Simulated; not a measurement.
Gas-phase electronic energies from the program, PBE0-D4/def2-TZVP geometries. CCSD(T)/CBS is the MP2 limit (def2-TZVPP, def2-QZVPP) plus CCSD(T) − MP2 in def2-TZVPP, frozen cores. DFT in def2-TZVPP. B3LYP here is the variant with VWN-RPA as its local correlation; programs differ in this. Elements past krypton have def2 core potentials. For Sb outer-core shells are correlated without core-valence functions, which leaves a few kJ/mol of doubt a bond. Each species was taken in one conformer, which may not be the lowest.

Reaction (redistribution): `C[SiH]([SiH3])[SbH2]` + `OB(Cl)CF` → `OB([SiH3])CF` + `C[SiH](Cl)[SbH2]`

`C[SiH]([SiH3])[SbH2]`:

Z-matrix (Å, degrees):
```
C
Si 1 1.881
H 1 1.093 2 110.5
H 1 1.092 2 110.7 3 -119.8
H 1 1.092 2 110.9 3 120.0
Si 2 2.334 1 112.1 3 60.4
Sb 2 2.581 1 109.4 3 -177.4
H 2 1.493 1 109.6 3 -61.0
H 6 1.491 2 112.2 1 -58.5
H 6 1.489 2 109.3 1 61.5
H 6 1.488 2 110.0 1 -179.4
H 7 1.709 2 91.6 1 -166.3
H 7 1.710 2 91.0 1 -74.9
```

`OB(Cl)CF`:

```xyz
8

O    -1.197    0.280    1.224
B    -0.357   -0.464    0.475
Cl   -0.317   -2.186    0.776
C     0.558    0.191   -0.635
F     1.354   -0.705   -1.315
H    -1.184    1.219    1.022
H     1.210    0.949   -0.178
H    -0.067    0.718   -1.369
```

`OB([SiH3])CF`:

Z-matrix (Å, degrees):
```
Si
B 1 2.036
H 1 1.488 2 111.3
H 1 1.488 2 111.3 3 121.3
H 1 1.495 2 109.7 3 -119.3
C 2 1.575 1 121.3 3 -61.1
O 2 1.355 1 123.2 3 119.0
F 6 1.392 2 112.1 1 0.7
H 6 1.098 2 110.8 1 -120.0
H 6 1.098 2 111.0 1 121.5
H 7 0.960 2 114.3 1 0.1
```

`C[SiH](Cl)[SbH2]`:

```xyz
10

C    -1.008   -0.812    0.474
Si    0.477   -0.464   -0.593
Cl   -0.092   -0.595   -2.581
Sb    1.521    1.863   -0.259
H    -1.412   -1.803    0.253
H    -0.723   -0.776    1.529
H    -1.788   -0.068    0.301
H     1.525   -1.499   -0.386
H     1.543    1.605    1.433
H    -0.042    2.549   -0.170
```

Is it downhill or uphill in electronic energy at CCSD(T)/CBS, and by how much? (Estimate.)

The calculation gave: Uphill: ΔE = +7.4 kJ/mol.

What do these levels give: ωB97M-V, PBE, r2SCAN, B3LYP, MP2/def2-QZVPP, SCS-MP2/def2-QZVPP? (Best estimate.)

Computed: ωB97M-V 4.8, PBE 13.2, r2SCAN 11.9, B3LYP 5.0, MP2/def2-QZVPP 8.9, SCS-MP2/def2-QZVPP 5.5 kJ/mol.

Largest T1 diagnostic among the species: 0.013.

In def2-TZVPP, CCSD(T) changes the Hartree–Fock value by +10.9 kJ/mol (the triples alone add +2.1 kJ/mol) and MP2 changes it by +10.7 kJ/mol.

Wall times of runs on species here (8 to 13 atoms): PBE0-D4/def2-TZVPP single point (4 runs), 2.2 to 8 s each; B97M-V/def2-TZVPP single point (3 runs), 10 to 17 s each; wB97M-V/def2-TZVPP single point (4 runs), 8.5 to 31 s each; PBE0-D4/def2-TZVP relaxation (4 runs), 23 to 65 s each; CCSD(T)/def2-TZVPP single point (4 runs), 1.9 to 10 min each; PBE0-D4/def2-TZVP vibrational analysis (3 runs), 2 to 5.2 min each. They ran on 2 to 4 threads of various Arm Neoverse processors (where recorded). Some hosts were shared with other jobs. The program was a development build.
